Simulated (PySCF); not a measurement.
**Substituent effects on heavy-element NMR**

GIAO PBE0/pcSseg-1 with x2c-TZVPall-2c (s decontracted) on the heavy atoms, X2C, PBE0-D3(BJ)/def2-SVP geometries, gas phase, PySCF. M is the heaviest atom of each compound, L the lightest kind of atom bonded to it; the spin change is spin–orbit less spin-free X2C; one conformer each, equivalent atoms averaged; a dash stands where the basis or a missing run makes a value unusable.

Known, with spin–orbit coupling:
```json
{"compound": "BiMe2(vinyl)", "M": "Bi", "σ(M), ppm": "10148", "δ(M), ppm (reference)": "312 (BiMe3)", "L": "C", "σ(L), ppm": "178.4", "spin change at L, ppm": "+3.0", "size of Vzz(M), au": "7.13"}
{"compound": "BiMe2Et", "M": "Bi", "σ(M), ppm": "10333", "δ(M), ppm (reference)": "126 (BiMe3)", "L": "C", "σ(L), ppm": "184.0", "spin change at L, ppm": "+6.9", "size of Vzz(M), au": "7.13"}
{"compound": "BiMe2(OMe)", "M": "Bi", "σ(M), ppm": "7899", "δ(M), ppm (reference)": "2585 (BiMe3)", "L": "C", "σ(L), ppm": "145.4", "spin change at L, ppm": "-21.8", "size of Vzz(M), au": "10.25"}
```

Q: Fill in the table for: BiMe2(SMe); BiMe2Br; BiMe2F; BiMe2I; BiMe2(SiH3); BiMe2H.

A: 
```
   compound   M  σ(M), ppm  δ(M), ppm (reference)  L  σ(L), ppm  spin change at L, ppm  size of Vzz(M), au
 BiMe2(SMe)  Bi       9174           1296 (BiMe3)  C      167.9                   -3.4                8.15
    BiMe2Br  Bi       8140           2342 (BiMe3)  C      151.2                  -13.3               11.76
     BiMe2F  Bi       6972           3521 (BiMe3)  C      132.6                  -31.8               13.25
     BiMe2I  Bi       8576           1901 (BiMe3)  C      165.0                   -0.6               10.51
BiMe2(SiH3)  Bi      11321           -873 (BiMe3)  C      197.6                  +17.6                6.38
     BiMe2H  Bi      10923           -471 (BiMe3)  H      24.91                  -1.68                7.21
```

Run times: 18 timed runs behind this (inputs of 10 to 16 atoms) needed 53 s to 14 min of wall time each (median 3.4 min), on one thread of various Arm Neoverse and Intel Xeon processors. The hosts were shared, so the times are rough.
